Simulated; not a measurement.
A set of 12 reactions (atomization), with CCSD(T)/CBS values in kJ/mol:

```json
{"reaction": "`CCC([SiH3])Cl` → 3 C• + Cl• + 9 H• + Si•", "ΔE": "4998.9"}
{"reaction": "`O=C([SiH3])[SiH2]S` → C• + 6 H• + O• + S• + 2 Si•", "ΔE": "3643.4"}
{"reaction": "`N[SiH2][GeH2][OH]` → Ge• + 7 H• + N• + O• + Si•", "ΔE": "3473.7"}
{"reaction": "`[GeH3][O][CH2][InH2]` → C• + Ge• + 7 H• + In• + O•", "ΔE": "3170.2"}
{"reaction": "`C=C(S)O[SiH3]` → 2 C• + 6 H• + O• + S• + Si•", "ΔE": "4005.8"}
{"reaction": "`B[CH2][Al]([CH3])[SiH3]` → Al• + B• + 2 C• + 10 H• + Si•", "ΔE": "5085.0"}
{"reaction": "`F[Si]1([SiH3])BO1` → B• + F• + 4 H• + O• + 2 Si•", "ΔE": "3237.5"}
{"reaction": "`CC([SiH3])[SeH]` → 2 C• + 8 H• + Se• + Si•", "ΔE": "4031.2"}
{"reaction": "`O[Si@]1(F)O[C@@H]1Cl` → C• + Cl• + F• + 2 H• + 2 O• + Si•", "ΔE": "3238.8"}
{"reaction": "`C[Si](C)(C)C1C=CC=C1` → 8 C• + 14 H• + Si•", "ΔE": "9653.3"}
{"reaction": "`ClB1[NH][AlH][CH2]O1` → Al• + B• + C• + Cl• + 4 H• + N• + O•", "ΔE": "3922.5"}
{"reaction": "`[SiH3][SiH]1[NH][AlH][S]1` → Al• + 6 H• + N• + S• + 2 Si•", "ΔE": "3527.1"}
```

Gas-phase electronic energies from the program, PBE0-D4/def2-TZVP geometries. CCSD(T)/CBS is the MP2 limit (def2-TZVPP, def2-QZVPP) plus CCSD(T) − MP2 in def2-TZVPP, frozen cores. This one scheme is used for every species, atoms too. For atomizations the MP2-based limit and the directly extrapolated one differ by several kJ/mol either way, and by 10 to 25 for some Ge, Se and Sn compounds, so smaller differences from it don't rank the levels. DFT in def2-TZVPP. No spin–orbit coupling; open shells (•) take unrestricted orbitals. Spin–orbit coupling would lower the free atoms: a little for Al, B, C, Cl, F, O, S, Si; clearly for Ge, Se; strongly for In. Elements past krypton have def2 core potentials. Bonds to Ge, In, Se are less sure, by a few kJ/mol each and by 10 to 20 or more in all where they break to atoms, as the def2 sets lack core-valence functions. Scalar relativity is left out up to krypton. One conformer a species, not always the lowest.

Task: Give the mean, mean absolute and largest difference (level minus CCSD(T)/CBS, kJ/mol) for: PBE-D4, B97M-V, r2SCANh-D4, ωB97X-V, r2SCAN, LC-ωPBE, HF/def2-SVP, MP2/def2-SVP, CCSD/def2-SVP, SCS-MP2/def2-TZVPP, CCSD/def2-TZVPP, CCSD(T)/def2-TZVPP, SCS-MP2/def2-QZVPP, HF/CBS(def2). (Best estimate.)

Result: The calculation gave: 
```json
{"level": "PBE-D4", "mean": "54.9", "mean absolute": "59.4", "largest": "226.6"}
{"level": "B97M-V", "mean": "20.8", "mean absolute": "23.0", "largest": "45.4"}
{"level": "r2SCANh-D4", "mean": "-13.9", "mean absolute": "20.6", "largest": "-52.0"}
{"level": "ωB97X-V", "mean": "17.2", "mean absolute": "18.1", "largest": "34.1"}
{"level": "r2SCAN", "mean": "4.1", "mean absolute": "17.4", "largest": "38.5"}
{"level": "LC-ωPBE", "mean": "-27.8", "mean absolute": "32.3", "largest": "-57.5"}
{"level": "HF/def2-SVP", "mean": "-1163.2", "mean absolute": "1163.2", "largest": "-2276.6"}
{"level": "MP2/def2-SVP", "mean": "-222.4", "mean absolute": "222.4", "largest": "-288.9"}
{"level": "CCSD/def2-SVP", "mean": "-309.5", "mean absolute": "309.5", "largest": "-495.7"}
{"level": "SCS-MP2/def2-TZVPP", "mean": "-69.4", "mean absolute": "69.4", "largest": "-128.1"}
{"level": "CCSD/def2-TZVPP", "mean": "-177.7", "mean absolute": "177.7", "largest": "-351.3"}
{"level": "CCSD(T)/def2-TZVPP", "mean": "-113.5", "mean absolute": "113.5", "largest": "-211.3"}
{"level": "SCS-MP2/def2-QZVPP", "mean": "6.4", "mean absolute": "14.7", "largest": "36.3"}
{"level": "HF/CBS(def2)", "mean": "-1156.9", "mean absolute": "1156.9", "largest": "-2368.6"}
```

The largest T1 diagnostic in the set is 0.018, for Al• (customary mark 0.045).

CCSD(T)/CBS is a level of theory with its own doubt, and the functionals carry their triple-zeta basis error, so these figures describe this set and don't rank the functionals.

Wall-clock times of runs on species here (8 to 23 atoms): PBE-D4/def2-TZVPP single point (12 runs), 1.5 to 3.5 s each on 4 threads, plus one NVIDIA H100 GPU for one of the runs; PBE0-D4/def2-TZVPP single point (12 runs), 2 to 4.3 s each on 4 threads, plus one NVIDIA H100 GPU for one of the runs; CCSD(T)/def2-SVP single point (12 runs), 2.7 to 9 s each on 4 threads, plus one NVIDIA H100 GPU for one of the runs; B97M-V/def2-TZVPP single point (12 runs), 3.9 to 13 s each on 4 threads, plus one NVIDIA H100 GPU for one of the runs; PBE0-D4/def2-TZVP relaxation (12 runs), 25 s to 5.1 min each on 4 threads, plus one NVIDIA H100 GPU for one of the runs; PBE0-D4/def2-TZVP vibrational analysis (11 runs), 1.7 to 4 min each on 4 threads. They ran on various AMD EPYC, Arm Neoverse and Intel Xeon processors. The hosts and some GPUs were shared, so the times are rough. The program was a development build.
